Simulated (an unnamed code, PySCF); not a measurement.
Breaking the B1–F4 bond in BFH4O (SMILES BF.O) (multiplicity 1 held, fragments rigid). Energies count from the point at 1.376 Å.
Geometry at that point (charge 0, multiplicity 1):
```xyz
7

B     -0.69712     0.24215     0.15348
H     -0.93346     0.39115     1.32104
H     -1.54977    -0.17853    -0.57953
F      0.15679     1.16837    -0.40105
O      0.34633    -1.19622     0.24625
H      1.12414    -0.97129     0.77640
H      0.66294    -1.39760    -0.64585
```

Restricted levels (R-, RO-) in cc, def2 and unpolarised 6-31G sets keep to the state of the molecule at rest. Unrestricted levels (U-) break spin symmetry where that is lower. Left out are points that failed, MP2 points that dive below the minimum, coupled-cluster points behind a jump of the amplitudes or a sharp parting from full CI or MRCI, small-basis points behind a change of solution, and semi-empirical points at long bonds. Curves can end on different states.

Correlated levels freeze the cores. Rows in 6-31G* carry no dispersion term and start afresh at each structure (6-31G* with six Cartesian d functions).

Codes used: unnamed code; PySCF for 6-31G* rows. Values without a source in brackets are computed.

Energies in eV.

```tsv
R (Å)	R-HF/6-31G*	U-HF/6-31G*	U-r2SCAN/cc-pVTZ	R-B3LYP/6-31G*	R-SCS-MP2/cc-pVTZ	R-CCSD/cc-pVTZ
1.101	2.31	2.31	2.30	2.41	2.38	2.33
1.239	0.37	0.37	0.40	0.43	0.43	0.40
1.376	0.00	0.00	0.00	0.00	0.00	0.00
1.514	0.33	0.33	0.27	0.26	0.26	0.29
1.652	0.98	0.98	0.81	0.82	0.82	0.87
1.858	2.10	2.10	1.77	1.83	1.82	1.90
2.065	3.20	3.20	2.70	2.82	2.81	2.91
2.409	4.77	4.68	4.00	4.23	4.24	4.33
2.753	6.02	5.19	4.93	5.31	5.38	5.44
3.166	7.19	5.39	5.58	6.26	6.44	6.43
3.716	8.32	5.47	6.02	7.10	7.51	left out
4.405	9.18	left out	6.28	left out	8.46	left out
```

Doubts at one or more of the structures used: a restricted determinant that unrestricted orbitals would lower (R-HF/6-31G*, R-B3LYP/6-31G*, R-SCS-MP2/cc-pVTZ, R-CCSD/cc-pVTZ); a spin-contaminated determinant (U-HF/6-31G*, U-r2SCAN/cc-pVTZ); T1 above 0.05 (R-CCSD/cc-pVTZ).
